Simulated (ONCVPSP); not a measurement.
Al (Z = 13): ONCV pseudisation with PBE, scalar-relativistic reference atom.

```json
{
 "Element": "Al (Z = 13)",
 "Generator": "ONCVPSP 4.0.1",
 "Type": "optimised norm-conserving Vanderbilt (ONCV)",
 "Functional": "PBE",
 "Relativity": "scalar-relativistic",
 "Frozen core": "[Ne]",
 "Valence charge": "3",
 "Reference configuration": "3s1 3p2",
 "Partial waves": "3s: rc 2.20 bohr, ncon 4, nbas 7, qcut 2.5 1/bohr, 2 projectors, debl 0.7 Ha; 3p: rc 2.20 bohr, ncon 4, nbas 7, qcut 4.1 1/bohr, local; d scattering state at 0.14 Ha: rc 2.70 bohr, ncon 3, nbas 5, qcut 3.5 1/bohr, 2 projectors, debl 3.2 Ha",
 "Local potential": "the p channel",
 "Core correction": "Teter function fitted to the true core (icmod 2), fcfact 0.25"
}
```

Q: Does this generation succeed?

A: No. ONCVPSP 4.0.1 stopped with "test_data: must have ncon+3 <= nbas <= ncon+5, l= 2": the input breaks a rule of the program on the basis size: nbas must lie between ncon + 3 and ncon + 5.

Run time: the ONCVPSP run behind this lasted 0.01 s of wall time on one thread (processor not recorded).
